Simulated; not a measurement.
Reactions of C2H6AlN, SMILES `C[C](=N)[AlH2]`.

Isolated molecules relaxed with PBE0-D4/def2-TZVP; ΔE leaves out vibrations. CCSD(T)/CBS is the MP2 limit (def2-TZVPP, def2-QZVPP) plus CCSD(T) − MP2 in def2-TZVPP, frozen cores. Double bonds are as drawn, so ΔE can hold a change between cis and trans. DFT in def2-TZVPP. B3LYP here is the variant with VWN-RPA as its local correlation; programs differ in this. Elements past krypton have def2 core potentials. For In outer-core shells are correlated without core-valence functions, which leaves a few kJ/mol of doubt a bond. One conformer a species, not always the lowest. Close contacts that the SMILES don't draw, and that count in the energies: Al···F 2.01 Å in `CB(F)[NH][AlH2]`.

```
                                                                   reaction  r2SCAN-D4 (kcal/mol)  MP2/CBS(def2) (kcal/mol)  CCSD/CBS(def2) (kcal/mol)  B3LYP-D4 (kcal/mol)  CCSD(T)/CBS(def2) (kcal/mol)
   `C[C](=N)[AlH2]` + `N[SiH2]O[SiH3]` → `[AlH2][NH][SiH2]O[SiH3]` + `CC=N`                 -28.9                     -29.0                      -29.1                -28.6                         -28.7
                   `C[C](=N)[AlH2]` + `CB(N)F` → `CB(F)[NH][AlH2]` + `CC=N`                 -26.0                     -26.1                      -25.8                -23.6                         -25.7
`C[C](=N)[AlH2]` + `C/C(N)=C\[SiH3]` → `C/[C]([AlH2])=C\[SiH3]` + `CC(=N)N`                  -7.8                      -7.9                       -7.7                 -7.6                          -7.5
                    `C[C](=N)[AlH2]` + `BCBO` → `OB[CH2][AlH2]` + `BC(C)=N`                  -5.6                      -4.3                       -4.0                 -4.5                          -4.1
               `C[C](=N)[AlH2]` + `[Cl][InH2]` → `[AlH2][InH][Cl]` + `CC=N`                 -15.7                     -15.6                      -16.4                -15.6                         -15.7
```

Largest T1 diagnostic: 0.015, for `BC(C)=N`.

Wall times of runs on species here (4 to 14 atoms): PBE0-D4/def2-TZVPP single point (14 runs), 0.8 to 5.5 s each; r2SCAN-D4/def2-TZVPP single point (14 runs), 1.6 to 8 s each; PBE0-D4/def2-TZVP relaxation (14 runs), 4 s to 2.2 min each; PBE0-D4/def2-TZVP vibrational analysis (13 runs), 5.5 s to 4.8 min each. They ran on 2 to 4 threads of various AMD EPYC, Arm Neoverse and Intel Xeon processors (where recorded). Some hosts were shared, and the program was a development build.
